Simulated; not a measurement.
`[CH3][Nb](=[NH])([NH2])[NH2]` and `[NH]=[Nb]([NH2])([NH2])[NH2]` differ in one atom or group.

PBE0-D4/def2-TZVP geometries, multiplicity 1. Each molecule was computed in one conformer, which needn't be the lowest.

Elements past krypton have def2 core potentials.

```csv
property,`[CH3][Nb](=[NH])([NH2])[NH2]`
LUMO energy (B3LYP/def2-TZVPP) / eV,-0.71
"ideal-gas entropy at 298 K and 1 bar (rigid rotor, harmonic PBE0-D4/def2-TZVP) / J/(mol·K)",383
LUMO energy (PBE/def2-TZVPP) / eV,-1.36
size of the dipole moment (ωB97M-V/def2-TZVPP) / D,2.05
HOMO energy (ωB97M-V/def2-TZVPP) / eV,-9.37
zero-point energy (PBE0-D4/def2-TZVP) / kJ/mol,258.9
```

Problem. What does the change do to each property? (Best estimate.)

Solution. The calculation gave: 
```csv
property,`[NH]=[Nb]([NH2])([NH2])[NH2]`,shift
LUMO energy (B3LYP/def2-TZVPP) / eV,-0.24,0.47
"ideal-gas entropy at 298 K and 1 bar (rigid rotor, harmonic PBE0-D4/def2-TZVP) / J/(mol·K)",371,-12
LUMO energy (PBE/def2-TZVPP) / eV,-0.86,0.50
size of the dipole moment (ωB97M-V/def2-TZVPP) / D,1.20,-0.85
HOMO energy (ωB97M-V/def2-TZVPP) / eV,-8.98,0.39
zero-point energy (PBE0-D4/def2-TZVP) / kJ/mol,232.4,-26.5
```

With PBE0 the HOMO rises by 0.32 eV and the LUMO rises by 0.47 eV, so the gap widens by about 0.15 eV. PBE moves the HOMO by 0.35 eV and ωB97M-V by 0.39 eV. The zero-point energy changes by -26.5 kJ/mol with -3 modes. Dipoles are sizes alone; their direction can turn.

Positive LUMOs are unbound, so they and the gaps depend on the basis.

B3LYP here is the variant with VWN-RPA as its local correlation; programs differ in this.

Wall times of runs on species here (12 to 13 atoms): PBE0-D4/def2-TZVPP single point (2 runs), 2.7 to 4 s each on 2 to 4 threads, plus one NVIDIA H100 GPU for one of the runs; PBE0-D4/def2-TZVP vibrational analysis (2 runs), 1.8 to 4.4 min each on 2 to 4 threads, plus one NVIDIA H100 GPU for one of the runs. They ran on AMD EPYC 7R13 or Arm Neoverse V1. The hosts and some GPUs were shared, and the program was a development build.
